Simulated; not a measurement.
```xyz
14

B    -0.6253   -1.5062   -1.2359
C    -1.2354   -0.6309   -0.1273
B    -0.0601    0.4410    0.0420
N     0.1692    1.3639   -0.9759
Si    1.1330    0.4465    1.6741
H     0.1374   -2.3937   -0.9768
H    -0.8302   -1.2567   -2.3916
H    -1.3934   -1.1481    0.8204
H    -2.1409   -0.1006   -0.4364
H     0.8853    2.0692   -0.9314
H    -0.3773    1.3991   -1.8230
H     2.2116    1.4767    1.5929
H     1.7849   -0.8815    1.8609
H     0.3412    0.7211    2.9080
```

Charge 0, multiplicity 1.

(1) List the PBE/def2-TZVPP orbital energies in eV. (Estimate.)

Results:

(1) Computed: Occupied: -1778.93, -381.04, -268.21, -177.19, -176.85, -136.74, -93.48, -93.47, -93.44, -22.09, -17.36, -13.56, -12.93, -12.35, -11.70, -10.35, -9.13, -8.47, -8.11, -7.96, -7.67, -7.28, -6.55. Lowest empty: -2.37, -0.91, -0.03, 0.37, 0.62, 1.02, 1.28, 1.39.
